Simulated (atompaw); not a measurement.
# arsenic PAW (atompaw): all-electron and pseudo phase curves

atompaw 4.2.0.5 input, output lines left out:

```
As 33
GGA-PBE scalarrelativistic loggrid 1500 logderivrange -3 5 201
4 4 3 0 0 0
4 1 3
0 0 0
c
c
c
v
c
c
v
c
1
1.70 1.45 1.25 1.30
y
-0.7
n
y
1.85
n
custom rrkj gramschmidtortho sinc
2 0 ultrasoft
1.35
1.35
1.70
1.70
```

The phase is arctan(r·u′/u) with u = r·R(r), unwrapped; energies in Ry, scanned from -3 to 5 Ry. A pole is an energy at which the radial function vanishes at the test radius. The pseudo phase is shifted by a multiple of π to meet the all-electron one at the reference energy, and phase errors are pseudo minus all-electron; the curves can meet again beyond the range given. Levels narrower than the energy grid can be missing from the lists of poles.

| channel | radius (bohr) | reference energy (Ry) | poles, all-electron | poles, pseudo | unbroken range about the reference energy with phases within 0.05 rad | phase error 1 Ry above the reference energy (rad) |
| --- | --- | --- | --- | --- | --- | --- |
| s | 1.70 | -1.07 | 3.83 | 3.87 | the whole range | -0.000 |
| p | 1.70 | -0.38 | none | none | the whole range | +0.000 |

Note: ghost states, extra bound levels that the all-electron valence spectrum of the same l lacks: s at -83.2 eV, p at -63.3 eV. A true bound ghost makes a file unfit for plane-wave use.

Phases in the p channel:

```json
{"E (Ry)": "-3.00", "all-electron": "1.156", "pseudo": "1.159"}
{"E (Ry)": "-2.52", "all-electron": "1.107", "pseudo": "1.109"}
{"E (Ry)": "-2.04", "all-electron": "1.041", "pseudo": "1.042"}
{"E (Ry)": "-1.56", "all-electron": "0.948", "pseudo": "0.949"}
{"E (Ry)": "-1.08", "all-electron": "0.809", "pseudo": "0.810"}
{"E (Ry)": "-0.60", "all-electron": "0.591", "pseudo": "0.591"}
{"E (Ry)": "-0.12", "all-electron": "0.245", "pseudo": "0.245"}
{"E (Ry)": "0.36", "all-electron": "-0.221", "pseudo": "-0.221"}
{"E (Ry)": "0.84", "all-electron": "-0.655", "pseudo": "-0.655"}
{"E (Ry)": "1.32", "all-electron": "-0.952", "pseudo": "-0.952"}
{"E (Ry)": "1.80", "all-electron": "-1.138", "pseudo": "-1.138"}
{"E (Ry)": "2.28", "all-electron": "-1.259", "pseudo": "-1.259"}
{"E (Ry)": "2.76", "all-electron": "-1.342", "pseudo": "-1.342"}
{"E (Ry)": "3.24", "all-electron": "-1.403", "pseudo": "-1.403"}
{"E (Ry)": "3.72", "all-electron": "-1.450", "pseudo": "-1.449"}
{"E (Ry)": "4.20", "all-electron": "-1.487", "pseudo": "-1.487"}
{"E (Ry)": "4.68", "all-electron": "-1.518", "pseudo": "-1.517"}
```

The atompaw run behind this needed 7.3 s (wall time) on one thread (processor not recorded).
